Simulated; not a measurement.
Neutral technetium, configuration [Ar] 3d10 4s2 4p5.5 4d5.5 5s2 (fractional occupations, a model configuration).

Method: Dirac Kohn-Sham, LDA (Slater exchange, VWN5 correlation), spin-unpolarised, spherical densities, finite nucleus; open shells are shared between the two j in proportion to 2j + 1; Fermi nuclear charge, rms radius 4.4112 fm; computed with a radial shooting solver on a logarithmic mesh with Libxc functionals.

Energy parts (eV):
part                       energy
total                 -116496.741
kinetic                120972.101
electron-nucleus      -281584.720
Hartree                 47490.309
exchange-correlation    -3374.432

Orbitals (lengths in bohr, moments of r in powers of bohr; r(90%) holds 90 % of the orbital's charge):
orbital	occ.	eigenvalue (eV)	r(90%)	<r^4>	<r^2>
1s1/2	2	-20831.15	0.0615	6.543e-06	0.001589
2s1/2	2	-2973.333	0.231	0.001200	0.02637
2p1/2	2	-2743.895	0.208	0.0007925	0.01985
2p3/2	4	-2625.825	0.214	0.0008922	0.02121
3s1/2	2	-518.4926	0.615	0.06083	0.1983
3p1/2	2	-430.2179	0.619	0.06224	0.1954
3p3/2	4	-410.4553	0.635	0.06866	0.2055
3d3/2	4	-253.6206	0.634	0.06909	0.1894
3d5/2	6	-249.8173	0.639	0.07130	0.1926
4s1/2	2	-74.1690	1.53	2.405	1.260
4p1/2	1.83333	-48.1704	1.70	3.622	1.509
4p3/2	3.66667	-45.1468	1.75	4.037	1.591
4d3/2	2.2	-7.4059	2.73	26.12	3.492
4d5/2	3.3	-7.1082	2.77	27.75	3.589
5s1/2	2	-5.3046	4.87	242.0	12.13

The highest occupied level is 5s1/2 at -5.305 eV. The electron density at the nucleus is 9.974e+04 e/bohr^3. Summed over all electrons, <r^2> = 58.61 bohr^2, which gives a Langevin (diamagnetic) susceptibility term of -46.4 x 10^-6 cm^3/mol. The density falls to 0.001 e/bohr^3 at r = 4.73 bohr.

Cost: the calculation behind this took 0.11 s (wall time) on one thread of AMD EPYC 7R43. The host was shared with other jobs.
